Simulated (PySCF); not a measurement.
PySCF input for C3H4Cl2OSi, SMILES C#C[Si](Cl)(Cl)OC, PBE/def2-TZVP. Coordinates come from a B3LYP-D3(BJ)/def2-SVP optimisation. The values are those of a single conformer.

```python
import numpy as np
from pyscf import gto, scf, dft, lo
from pyscf.data import radii
from pyscf.prop.polarizability import rks as pol

mol = gto.M(
    atom='''
    C     2.44124109   -1.70105996    0.44514115
    C     1.48357665   -0.96633743    0.29357518
    Si    0.02652578    0.10015606    0.08285807
    Cl    0.35606636    1.92617547    0.94678716
    Cl   -0.31886225    0.33246510   -1.93939278
    O    -1.29609526   -0.54071147    0.80620803
    C    -1.88602807   -1.79146368    0.49748510
    H     3.29163825   -2.34551323    0.57849199
    H    -2.21539610   -1.82693705   -0.55505552
    H    -2.76242605   -1.92532601    1.14755778
    H    -1.18162291   -2.62244002    0.67641534
    ''',
    basis='def2-TZVP',
    charge=0,
    spin=0,
    max_memory=1600,
    verbose=4,
)
mf = dft.RKS(mol, xc='pbe').density_fit(auxbasis='def2-universal-jkfit')
mf.grids.level = 3
mf.conv_tol = 1e-10
mf.max_cycle = 100
mf.kernel()
mf.analyze()

# [left out here: the lines that compute and print the populations, bond orders and multipoles]
```

Log of the run:

```
PySCF version 2.14.0

[INPUT] verbose = 4
[INPUT] num. atoms = 11
[INPUT] num. electrons = 78
[INPUT] charge = 0
[INPUT] spin (= nelec alpha-beta = 2S) = 0
[INPUT] symmetry False subgroup None
[INPUT] Mole.unit = angstrom
[INPUT] Symbol           X                Y                Z      unit          X                Y                Z       unit  Magmom
[INPUT]  1 C      2.441241090000  -1.701059960000   0.445141150000 AA    4.613277064135  -3.214537445864   0.841194860274 Bohr   0.0
[INPUT]  2 C      1.483576650000  -0.966337430000   0.293575180000 AA    2.803553553300  -1.826113086616   0.554776687170 Bohr   0.0
[INPUT]  3 Si     0.026525780000   0.100156060000   0.082858070000 AA    0.050126459440   0.189267523116   0.156579059510 Bohr   0.0
[INPUT]  4 Cl     0.356066360000   1.926175470000   0.946787160000 AA    0.672867902571   3.639944106155   1.789168430655 Bohr   0.0
[INPUT]  5 Cl    -0.318862250000   0.332465100000  -1.939392780000 AA   -0.602562323963   0.628267984976  -3.664921202159 Bohr   0.0
[INPUT]  6 O     -1.296095260000  -0.540711470000   0.806208030000 AA   -2.449265072747  -1.021796590711   1.523512376125 Bohr   0.0
[INPUT]  7 C     -1.886028070000  -1.791463680000   0.497485100000 AA   -3.564076515542  -3.385375717305   0.940110590052 Bohr   0.0
[INPUT]  8 H      3.291638250000  -2.345513230000   0.578491990000 AA    6.220294793643  -4.432377626244   1.093191426355 Bohr   0.0
[INPUT]  9 H     -2.215396100000  -1.826937050000  -0.555055520000 AA   -4.186491886430  -3.452410671321  -1.048902916728 Bohr   0.0
[INPUT] 10 H     -2.762426050000  -1.925326010000   1.147557780000 AA   -5.220228673864  -3.638338859402   2.168569916314 Bohr   0.0
[INPUT] 11 H     -1.181622910000  -2.622440020000   0.676415340000 AA   -2.232943682412  -4.955693415899   1.278239739055 Bohr   0.0

nuclear repulsion = 504.779148598812
number of shells = 99
number of NR pGTOs = 405
number of NR cGTOs = 259
basis = def2-TZVP
ecp = {}


******** <class 'pyscf.df.df_jk.DFRKS'> ********
method = DFRKS
initial guess = minao
damping factor = 0
level_shift factor = 0
DIIS = <class 'pyscf.scf.diis.CDIIS'>
diis_start_cycle = 1
diis_space = 8
diis_damp = 0
SCF conv_tol = 1e-10
SCF conv_tol_grad = None
SCF max_cycles = 100
direct_scf = False
XC library pyscf.dft.libxc version 7.1.2
    S. Lehtola, C. Steigemann, M. J. T. Oliveira, and M. A. L. Marques,  SoftwareX 7, 1–5 (2018)
XC functionals = pbe
    J. P. Perdew, K. Burke, and M. Ernzerhof,  Phys. Rev. Lett. 77, 3865 (1996)
    J. P. Perdew, K. Burke, and M. Ernzerhof,  Phys. Rev. Lett. 78, 1396 (1997)
    J. P. Perdew, K. Burke, and M. Ernzerhof,  Phys. Rev. Lett. 77, 3865 (1996)
    J. P. Perdew, K. Burke, and M. Ernzerhof,  Phys. Rev. Lett. 78, 1396 (1997)
radial grids:
    Treutler-Ahlrichs [JCP 102, 346 (1995); DOI:10.1063/1.469408] (M4) radial grids

becke partition: Becke, JCP 88, 2547 (1988); DOI:10.1063/1.454033
pruning grids: <function nwchem_prune>
grids dens level: 3
symmetrized grids: False
atomic radii adjust function: <function treutler_atomic_radii_adjust>
small_rho_cutoff = 0
Set gradient conv threshold to 1e-05
Initial guess from minao.
tot grids = 152608
init E= -1401.88582635569
  HOMO = -0.33527837264665  LUMO = -0.101369938582226  gap/eV = 6.36497
cycle= 1 E= -1401.12843357052  delta_E= 0.757  |g|= 0.89  |ddm|= 3.34
  HOMO = -0.121313813916762  LUMO = -0.0271085687504203  gap/eV = 2.56346
cycle= 2 E= -1400.51129627205  delta_E= 0.617  |g|= 1.95  |ddm|= 2.63
  HOMO = -0.241811994250154  LUMO = -0.0450794790106208  gap/eV = 5.35336
cycle= 3 E= -1401.25324752076  delta_E= -0.742  |g|= 0.363  |ddm|= 2.11
  HOMO = -0.264854994785913  LUMO = -0.0640994620888165  gap/eV = 5.46284
cycle= 4 E= -1401.28034021754  delta_E= -0.0271  |g|= 0.136  |ddm|= 0.381
  HOMO = -0.266788161746097  LUMO = -0.0649643494214665  gap/eV = 5.49191
cycle= 5 E= -1401.27929834808  delta_E= 0.00104  |g|= 0.148  |ddm|= 0.171
  HOMO = -0.265114272557042  LUMO = -0.0625259213278309  gap/eV = 5.51271
cycle= 6 E= -1401.28475267333  delta_E= -0.00545  |g|= 0.0277  |ddm|= 0.094
  HOMO = -0.264283776662805  LUMO = -0.061724298136588  gap/eV = 5.51192
cycle= 7 E= -1401.28493258405  delta_E= -0.00018  |g|= 0.00775  |ddm|= 0.0303
  HOMO = -0.264869424627275  LUMO = -0.0621938919673288  gap/eV = 5.51508
cycle= 8 E= -1401.284946209  delta_E= -1.36e-05  |g|= 0.00215  |ddm|= 0.00962
  HOMO = -0.264847569859083  LUMO = -0.0620249937113484  gap/eV = 5.51908
cycle= 9 E= -1401.28494742308  delta_E= -1.21e-06  |g|= 0.000474  |ddm|= 0.00252
  HOMO = -0.264889155761196  LUMO = -0.0620414078843664  gap/eV = 5.51977
cycle= 10 E= -1401.2849474712  delta_E= -4.81e-08  |g|= 0.000107  |ddm|= 0.000645
  HOMO = -0.264887234893826  LUMO = -0.0620360611380717  gap/eV = 5.51986
cycle= 11 E= -1401.28494747288  delta_E= -1.68e-09  |g|= 7.74e-05  |ddm|= 0.000212
  HOMO = -0.26488793971368  LUMO = -0.062037235769277  gap/eV = 5.51985
cycle= 12 E= -1401.28494747419  delta_E= -1.31e-09  |g|= 1.36e-05  |ddm|= 7.84e-05
[...]
pop of  2 Si 3dx2-y2      0.01346
pop of  2 Si 4dxy         0.00387
pop of  2 Si 4dyz         0.00301
pop of  2 Si 4dz^2        0.00485
pop of  2 Si 4dxz         0.00282
pop of  2 Si 4dx2-y2      0.00361
pop of  2 Si 4f-3         0.00144
pop of  2 Si 4f-2         0.00062
pop of  2 Si 4f-1         0.00130
pop of  2 Si 4f+0         0.00161
pop of  2 Si 4f+1         0.00113
pop of  2 Si 4f+2         0.00024
pop of  2 Si 4f+3         0.00101
pop of  3 Cl 1s           1.99999
pop of  3 Cl 2s           1.99963
pop of  3 Cl 3s           1.85905
pop of  3 Cl 4s           0.00182
pop of  3 Cl 5s           0.00022
pop of  3 Cl 2px          1.99989
pop of  3 Cl 2py          1.99987
pop of  3 Cl 2pz          1.99989
pop of  3 Cl 3px          1.90194
pop of  3 Cl 3py          1.60946
pop of  3 Cl 3pz          1.83815
pop of  3 Cl 4px          0.00159
pop of  3 Cl 4py          0.00234
pop of  3 Cl 4pz          0.00180
pop of  3 Cl 5px          0.00018
pop of  3 Cl 5py          0.00053
pop of  3 Cl 5pz          0.00023
pop of  3 Cl 6px          0.00011
pop of  3 Cl 6py          0.00013
pop of  3 Cl 6pz          0.00012
pop of  3 Cl 3dxy         0.00378
pop of  3 Cl 3dyz         0.00720
pop of  3 Cl 3dz^2        0.00283
pop of  3 Cl 3dxz         0.00111
pop of  3 Cl 3dx2-y2      0.00684
pop of  3 Cl 4dxy         0.00040
pop of  3 Cl 4dyz         0.00048
pop of  3 Cl 4dz^2        0.00032
pop of  3 Cl 4dxz         0.00013
pop of  3 Cl 4dx2-y2      0.00042
pop of  3 Cl 4f-3         0.00040
pop of  3 Cl 4f-2         0.00021
pop of  3 Cl 4f-1         0.00033
pop of  3 Cl 4f+0         0.00024
pop of  3 Cl 4f+1         0.00002
pop of  3 Cl 4f+2         0.00050
pop of  3 Cl 4f+3         0.00033
pop of  4 Cl 1s           1.99999
pop of  4 Cl 2s           1.99963
pop of  4 Cl 3s           1.86685
pop of  4 Cl 4s           0.00215
pop of  4 Cl 5s           0.00023
pop of  4 Cl 2px          1.99989
pop of  4 Cl 2py          1.99989
pop of  4 Cl 2pz          1.99987
pop of  4 Cl 3px          1.90236
pop of  4 Cl 3py          1.90790
pop of  4 Cl 3pz          1.56211
pop of  4 Cl 4px          0.00115
pop of  4 Cl 4py          0.00145
pop of  4 Cl 4pz          0.00225
pop of  4 Cl 5px          0.00017
pop of  4 Cl 5py          0.00016
pop of  4 Cl 5pz          0.00074
pop of  4 Cl 6px          0.00009
pop of  4 Cl 6py          0.00012
pop of  4 Cl 6pz          0.00011
pop of  4 Cl 3dxy         0.00042
pop of  4 Cl 3dyz         0.00416
pop of  4 Cl 3dz^2        0.01122
pop of  4 Cl 3dxz         0.00462
pop of  4 Cl 3dx2-y2      0.00038
pop of  4 Cl 4dxy         0.00007
pop of  4 Cl 4dyz         0.00050
pop of  4 Cl 4dz^2        0.00059
pop of  4 Cl 4dxz         0.00047
pop of  4 Cl 4dx2-y2      0.00006
pop of  4 Cl 4f-3         0.00000
pop of  4 Cl 4f-2         0.00007
pop of  4 Cl 4f-1         0.00038
pop of  4 Cl 4f+0         0.00090
pop of  4 Cl 4f+1         0.00047
pop of  4 Cl 4f+2         0.00006
pop of  4 Cl 4f+3         0.00000
pop of  5 O 1s            1.99993
pop of  5 O 2s            1.61490
pop of  5 O 3s            0.00332
pop of  5 O 4s            0.00095
pop of  5 O 5s            0.00011
pop of  5 O 2px           1.64869
pop of  5 O 2py           1.49058
pop of  5 O 2pz           1.78309
pop of  5 O 3px           0.00407
pop of  5 O 3py           0.00405
pop of  5 O 3pz           0.00468
pop of  5 O 4px           0.00109
pop of  5 O 4py           0.00030
pop of  5 O 4pz           0.00066
pop of  5 O 3dxy          0.00169
pop of  5 O 3dyz          0.00164
pop of  5 O 3dz^2         0.00198
pop of  5 O 3dxz          0.00314
pop of  5 O 3dx2-y2       0.00194
pop of  5 O 4dxy          0.00022
pop of  5 O 4dyz          0.00017
pop of  5 O 4dz^2         0.00025
pop of  5 O 4dxz          0.00047
pop of  5 O 4dx2-y2       0.00025
pop of  5 O 4f-3          0.00027
pop of  5 O 4f-2          0.00023
pop of  5 O 4f-1          0.00009
pop of  5 O 4f+0          0.00015
pop of  5 O 4f+1          0.00012
pop of  5 O 4f+2          0.00005
pop of  5 O 4f+3          0.00030
pop of  6 C 1s            1.99985
pop of  6 C 2s            1.02396
pop of  6 C 3s            0.00335
pop of  6 C 4s            0.00126
pop of  6 C 5s            0.00009
pop of  6 C 2px           1.08764
pop of  6 C 2py           0.85357
pop of  6 C 2pz           1.13788
pop of  6 C 3px           0.00299
pop of  6 C 3py           0.00576
pop of  6 C 3pz           0.00367
pop of  6 C 4px           0.00042
pop of  6 C 4py           0.00057
pop of  6 C 4pz           0.00038
pop of  6 C 3dxy          0.00239
pop of  6 C 3dyz          0.00175
pop of  6 C 3dz^2         0.00172
pop of  6 C 3dxz          0.00134
pop of  6 C 3dx2-y2       0.00225
pop of  6 C 4dxy          0.00010
pop of  6 C 4dyz          0.00012
pop of  6 C 4dz^2         0.00015
pop of  6 C 4dxz          0.00019
pop of  6 C 4dx2-y2       0.00016
pop of  6 C 4f-3          0.00014
pop of  6 C 4f-2          0.00006
pop of  6 C 4f-1          0.00005
pop of  6 C 4f+0          0.00059
pop of  6 C 4f+1          0.00060
pop of  6 C 4f+2          0.00007
pop of  6 C 4f+3          0.00066
pop of  7 H 1s            0.80611
pop of  7 H 2s            0.00723
pop of  7 H 3s            0.00420
pop of  7 H 2px           0.00074
pop of  7 H 2py           0.00049
pop of  7 H 2pz           0.00018
pop of  8 H 1s            0.87628
pop of  8 H 2s            0.00470
pop of  8 H 3s            0.00280
pop of  8 H 2px           0.00016
pop of  8 H 2py           0.00016
pop of  8 H 2pz           0.00071
pop of  9 H 1s            0.85855
pop of  9 H 2s            0.00499
pop of  9 H 3s            0.00282
pop of  9 H 2px           0.00045
pop of  9 H 2py           0.00009
pop of  9 H 2pz           0.00032
pop of  10 H 1s           0.87772
pop of  10 H 2s           0.00448
pop of  10 H 3s           0.00277
pop of  10 H 2px          0.00043
pop of  10 H 2py          0.00048
pop of  10 H 2pz          0.00012
 [note: PySCF takes these on meta-Lowdin orbitals]
 ** Mulliken atomic charges  **
charge of    0C =     -0.11977
charge of    1C =     -0.31636
charge of    2Si =      1.11016
charge of    3Cl =     -0.24247
charge of    4Cl =     -0.27148
charge of    5O =     -0.56937
charge of    6C =     -0.13372
charge of    7H =      0.18106
charge of    8H =      0.11518
charge of    9H =      0.13278
charge of   10H =      0.11400
Dipole moment(X, Y, Z, Debye):  0.36147, -2.48499,  0.29445
Mulliken charges [-0.1499 -0.1509  0.5825 -0.1676 -0.1958 -0.2602 -0.2213  0.1768  0.1242
  0.1362  0.126 ] spin [0. 0. 0. 0. 0. 0. 0. 0. 0. 0. 0.]
lowdin charges [-0.0618 -0.1919 -0.5376  0.3017  0.2698  0.1109 -0.3578  0.1316  0.109
  0.1155  0.1106] spin [0. 0. 0. 0. 0. 0. 0. 0. 0. 0. 0.]
meta_lowdin charges [-0.1198 -0.3164  1.1102 -0.2425 -0.2715 -0.5694 -0.1337  0.1811  0.1152
  0.1328  0.114 ] spin [0. 0. 0. 0. 0. 0. 0. 0. 0. 0. 0.]
IAO charges [-0.1508 -0.3667  1.2431 -0.2665 -0.2935 -0.6053 -0.2173  0.2101  0.1427
  0.163   0.1413] spin [0. 0. 0. 0. 0. 0. 0. 0. 0. 0. 0.]
bond order C1-C2: Mayer 2.684, Wiberg (Lowdin) 2.974
bond order C1-Si3: Mayer 0.144, Wiberg (Lowdin) 0.315
bond order C2-Si3: Mayer 1.010, Wiberg (Lowdin) 1.140
bond order Si3-Cl4: Mayer 1.244, Wiberg (Lowdin) 1.841
bond order Si3-Cl5: Mayer 1.171, Wiberg (Lowdin) 1.791
bond order Si3-O6: Mayer 1.282, Wiberg (Lowdin) 1.599
bond order Si3-C7: Mayer 0.052, Wiberg (Lowdin) 0.197
bond order O6-C7: Mayer 0.950, Wiberg (Lowdin) 1.491
bond order C1-H8: Mayer 0.983, Wiberg (Lowdin) 0.916
bond order C2-H8: Mayer -0.012, Wiberg (Lowdin) 0.122
bond order C7-H9: Mayer 0.958, Wiberg (Lowdin) 0.935
bond order C7-H10: Mayer 0.964, Wiberg (Lowdin) 0.937
bond order C7-H11: Mayer 0.964, Wiberg (Lowdin) 0.935
dipole / D [ 0.3615 -2.485   0.2945] traceless quadrupole (Buckingham) / D A [[ 5.5814 -2.1913  1.6813]
 [-2.1913  2.6098 -2.0197]
 [ 1.6813 -2.0197 -8.1911]]
ESP charges [-0.4038  0.1367 -0.0297 -0.0162 -0.0374 -0.0864 -0.2795  0.314   0.1321
  0.1344  0.1356]
Isotropic polarizability 85.0563325116
Polarizability anisotropy 12.7603594288
 [note: PySCF takes this from the diagonal elements alone, so it depends on the axes; with the off-diagonal ones (xy -7.97, xz 5.28, yz -0.76 bohr^3) the full, rotation-invariant anisotropy is considerably larger]
```

The run converged.
